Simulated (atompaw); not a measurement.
**PBE PAW (atompaw) dataset for tantalum, scalar-relativistic all-electron reference.**

atompaw 4.2.0.5 was run on this input:

```
Ta 73
GGA-PBE scalarrelativistic loggrid 2001 logderivrange -7 5 301
6 6 5 4 0 0
6 1 0
5 2 3
0 0 0
c
c
c
c
v
v
c
c
c
v
v
c
c
v
c
2
2.35 2.10 2.05 2.25
n
n
y
0.8
n
custom rrkj vanderbiltortho sinc
bessel
1.45
2.00
1.80
2.35
1.70
2.35
PWSCFOUT
UPFDX 0.0125d0 UPFXMIN -7.d0 UPFZMESH 73.d0
END
```

Command:

```bash
atompaw < Ta.input > Ta.log
```

The program printed (summary file):

```
Completed calculations for Ta (AE)

 Exchange-correlation type: GGA, Perdew-Burke-Ernzerhof

 Radial integration grid is logarithmic
 r0 =   9.3554737E-05 h =   6.8294958E-03   n =      2001 rmax =   8.0000000E+01

 Scalar relativistic calculation

 AEatom converged in  43 iterations
   nz     =  73.00
   delta  =       8.884268174198E-16

 All Electron Orbital energies:
  n  l      occupancy      energy
  1  0      2.0000000E+00 -4.9517611E+03
  2  0      2.0000000E+00 -8.5075511E+02
  3  0      2.0000000E+00 -1.9489399E+02
  4  0      2.0000000E+00 -3.9735982E+01
  5  0      2.0000000E+00 -5.3656030E+00
  6  0      2.0000000E+00 -4.0001938E-01
  2  1      6.0000000E+00 -7.4547659E+02
  3  1      6.0000000E+00 -1.6358634E+02
  4  1      6.0000000E+00 -2.9468056E+01
  5  1      6.0000000E+00 -2.8957808E+00
  6  1      0.0000000E+00 -1.0224205E-01
  3  2      1.0000000E+01 -1.2708084E+02
  4  2      1.0000000E+01 -1.6330929E+01
  5  2      3.0000000E+00 -2.6392425E-01
  4  3      1.4000000E+01 -1.8157344E+00

 Total energy
   Total                    :   -31209.11876369288075

 ---
 Completed calculations for Ta (SC)

 Exchange-correlation type: GGA, Perdew-Burke-Ernzerhof

 Radial integration grid is logarithmic
 r0 =   9.3554737E-05 h =   6.8294958E-03   n =      2001 rmax =   8.0000000E+01

 Scalar relativistic calculation

 SCatom converged in   4 iterations
   nz     =  73.00
   delta  =       7.254095430517E-15

 Valence Electron Orbital energies:
  n  l      occupancy      energy
   5  0      2.0000000E+00 -5.3656030E+00
   6  0      2.0000000E+00 -4.0001938E-01
   5  1      6.0000000E+00 -2.8957808E+00
   6  1      0.0000000E+00 -1.0224205E-01
   5  2      3.0000000E+00 -2.6392425E-01

 Total energy
   Total                    :   -31209.11876368575395
   Valence                  :     -726.41009973644464

 PAW parameters:
       lmax =            2
         rc =    2.3583642982860913
        irc =         1485
   rc_shape =    2.1142323065446451
    rc_vloc =    2.0572549840048375
    rc_core =    2.2636751170019851
   Vloc: truncated form - Vps(r)=A.sin(qr)/r for r<rc
   Projector type: RRKJ pseudization + Vanderbilt ortho.
   Sinc^2 compensation charge shape zeroed at   2.1142E+00

 Number of basis functions     6
 No.   n  nodes  l      Energy         Cp coeff         Occ
  1    5    4    0   -0.5365603E+01 -0.2110489E+00  0.2000000E+01
  2    6    5    0   -0.4000194E+00 -0.2618802E+01  0.2000000E+01
  3    5    3    1   -0.2895781E+01 -0.7908062E+00  0.6000000E+01
  4    6    4    1   -0.1022421E+00 -0.3236120E+01  0.0000000E+00
  5    5    2    2   -0.2639243E+00  0.1191937E+04  0.3000000E+01
  6  999    3    2    0.8000000E+00  0.1088735E+01  0.0000000E+00

 Eigenvalues of overlap operator (in the basis of projectors):
    1        9.46108252E-04
    2        4.98224298E-02
    3        6.83858748E-02
    4        1.40849866E+01
    5        3.20645261E+01
    6        2.74480863E+10

 Orbital leakage outside PAW augmentation regions
   orb  is_core?  %out_of_sphere
   1 0    T           0.00
   2 0    T           0.00
   3 0    T           0.00
   4 0    T           0.00
   5 0    F           0.46
   6 0    F          79.30
   2 1    T           0.00
   3 1    T           0.00
   4 1    T           0.00
   5 1    F           2.60
   6 1    F          95.22
   3 2    T           0.00
   4 2    T           0.00
   5 2    F          37.15
   4 3    T           0.16

 Summary of PAW energies
   Total valence energy     :   -726.41009660066265
   Smooth energy            :     60.76035666709173
   One center               :   -787.17045326775440
   Smooth kinetic           :     46.90735596958121
   Vloc energy              :     25.55838676592049
   Smooth exch-corr         :    -19.96095997330562
   One-center xc            :   -610.20854041617679
```

The run took about 11 s on one core of a shared server CPU.
